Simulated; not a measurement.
A geometry optimisation was started from the structure below. CH6F2Si2 (intended: SMILES F[SiH](F)C[SiH3]), all coordinates scaled by 1.40.

```xyz
11

F      2.9192     0.2520    -1.6304
Si     1.8922     0.9882     0.3642
F      1.0642     3.1791     0.0649
C     -0.0722    -0.6210     0.9931
Si    -1.8552    -0.6428    -0.9200
H      3.2798     0.9871     1.8844
H     -0.7358    -0.1338     2.3099
H      0.4830    -2.0570     1.1960
H     -3.3904    -1.9137    -0.4056
H     -2.6011     1.2571    -1.1891
H     -0.9837    -1.2951    -2.6674
```
Charge 0, spin multiplicity 1.

Q: Where does a relaxation with PBE0/def2-TZVP, restricted take it?

A: After 14 energy evaluations the energy has fallen by 460.1 kcal/mol and the intended bonds are there. Against the start, all ten stretched bonds have shortened, among them F1–Si2 (2.36 → 1.59 Å), Si2–F3 (2.36 → 1.59 Å), Si2–C4 (2.62 → 1.84 Å), Si2–H6 (2.06 → 1.48 Å), C4–Si5 (2.62 → 1.88 Å), C4–H7 (1.55 → 1.10 Å), C4–H8 (1.55 → 1.10 Å), Si5–H9 (2.06 → 1.49 Å). The end point (Cs): minimum.

Final geometry:
```xyz
11

F      2.1137     0.2563    -1.0389
Si     1.3920     0.7055     0.3050
F      0.8843     2.1963     0.0847
C     -0.0395    -0.3977     0.6435
Si    -1.3791    -0.4825    -0.6759
H      2.4154     0.7380     1.3686
H     -0.5000    -0.0748     1.5845
H      0.3462    -1.4102     0.8111
H     -2.4497    -1.4157    -0.2362
H     -1.9736     0.8609    -0.8912
H     -0.8096    -0.9760    -1.9552
```

Bonds are judged by distance (1.2 times the sum of covalent radii, 1.32 for bridging hydrogen, 1.5 where pieces are held stiffly; atoms across a flat four-ring of two O, N, S or halogen bridges, and doubly bridged s-block atoms, are not joined).
